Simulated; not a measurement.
Numerical settings for the neptunium ion Np89+, [He] 2s2. Method: scalar-relativistic Kohn-Sham, r2SCAN, spin-polarised, spherical densities, finite nucleus; meta-GGA in the generalised Kohn-Sham scheme; Fermi nuclear charge, rms radius 5.7436 fm; computed with a radial shooting solver on a logarithmic mesh with Libxc functionals. The defaults (mesh step 0.008 in ln r, mesh end at 40 bohr or more with all orbitals vanishing there, Anderson mixing 0.5 over 9 steps, a residual threshold with the energy settled to 1e-9 hartree or 1e-11 of itself, here a cap of 65 iterations) give E = -12355.768 hartree and 2s at -33205 eV in 8 iterations. Run on one thread of a shared host, so times are rough (Arm Neoverse V2): 0.04 s of CPU time, 0.04 s wall, 8 iterations on 2189 mesh points. Changes against that run (0 stands for a change within the tolerance of the run):

[
 {"setting": "mesh step in ln r 0.2", "iterations": "65", "converged": "no", "E (mhartree)": "diverged", "e(2s) (meV)": "-", "CPU (s)": "0.08"},
 {"setting": "mesh step in ln r 0.12", "iterations": "65", "converged": "no", "E (mhartree)": "diverged", "e(2s) (meV)": "-", "CPU (s)": "0.08"},
 {"setting": "mesh step in ln r 0.012", "iterations": "8", "converged": "yes", "E (mhartree)": "0", "e(2s) (meV)": "-0.00539", "CPU (s)": "0.03"},
 {"setting": "residual threshold 1e-05", "iterations": "8", "converged": "yes", "E (mhartree)": "0", "e(2s) (meV)": "0", "CPU (s)": "0.04"},
 {"setting": "residual threshold 1e-16", "iterations": "65", "converged": "no", "E (mhartree)": "0", "e(2s) (meV)": "+0.00788", "CPU (s)": "0.2"},
 {"setting": "mixing 1.5", "iterations": "11", "converged": "yes", "E (mhartree)": "0", "e(2s) (meV)": "+0.00635", "CPU (s)": "0.06"},
 {"setting": "linear mixing, mixing 0.05", "iterations": "65", "converged": "no", "E (mhartree)": "-64.5", "e(2s) (meV)": "-5.39e+04", "CPU (s)": "0.35"},
 {"setting": "linear mixing, mixing 0.8", "iterations": "12", "converged": "yes", "E (mhartree)": "0", "e(2s) (meV)": "-0.11", "CPU (s)": "0.06"},
 {"setting": "mixing history 20", "iterations": "8", "converged": "yes", "E (mhartree)": "0", "e(2s) (meV)": "0", "CPU (s)": "0.04"},
 {"setting": "iteration cap 2", "iterations": "2", "converged": "no", "E (mhartree)": "-809", "e(2s) (meV)": "-1.03e+06", "CPU (s)": "0.01"}
]

No run marked as converged misses the energy by more than 1 mhartree. A mesh that ends early acts as a hard wall.
